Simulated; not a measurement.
Species: Ra8+. Configuration: [Hg] (the NIST ground configuration). Method: scalar-relativistic Kohn-Sham, PBE, spin-unpolarised, spherical densities, point nucleus; computed with a radial shooting solver on a logarithmic mesh with Libxc functionals.

Radial electron density D(r) = 4 pi r^2 rho(r):

```
   r/bohr * D(r) (the largest magnitude, 169, reaches the edge; | marks zero)
  0.00117 |      *
  0.00134 |       *
 0.001547 |         *
 0.001787 |           *
 0.002064 |             *
 0.002384 |                *
 0.002753 |                   *
 0.003179 |                      *
 0.003672 |                         *
  0.00424 |                            *
 0.004897 |                                *
  0.00561 |                                  *
 0.006479 |                                     *
 0.007483 |                                       *
 0.008642 |                                        *
 0.009981 |                                        *
  0.01153 |                                       *
  0.01331 |                                     *
  0.01537 |                                    *
  0.01775 |                                   *
   0.0205 |                                   *
  0.02368 |                                     *
  0.02713 |                                         *
  0.03133 |                                              *
  0.03618 |                                                   *
  0.04179 |                                                      *
  0.04826 |                                                      *
  0.05574 |                                                   *
  0.06437 |                                              *
  0.07434 |                                           *
  0.08585 |                                           *
  0.09915 |                                               *
   0.1136 |                                                   *
   0.1312 |                                                   *
   0.1515 |                                               *
    0.175 |                                       *
   0.2021 |                                *
   0.2334 |                              *
   0.2695 |                                  *
   0.3113 |                                    *
   0.3595 |                                 *
   0.4151 |                          *
   0.4794 |                  *
   0.5493 |             *
   0.6344 |           *
   0.7326 |          *
   0.8461 |        *
   0.9771 |      *
    1.128 |    *
    1.303 |  *
    1.505 | *
    1.738 |*
    2.007 *
      2.3 *
    2.656 *
    3.068 *
    3.543 *
    4.091 *
```

D(r) has 4 maxima, at r = 0.00929, 0.0449, 0.125, 0.314 bohr, and minima at 0.0185, 0.0799, 0.224 bohr, inside which lie 1.85, 10.91, 30.11 electrons.

The calculation behind this needed 0.17 s of wall time on one thread (processor not recorded).
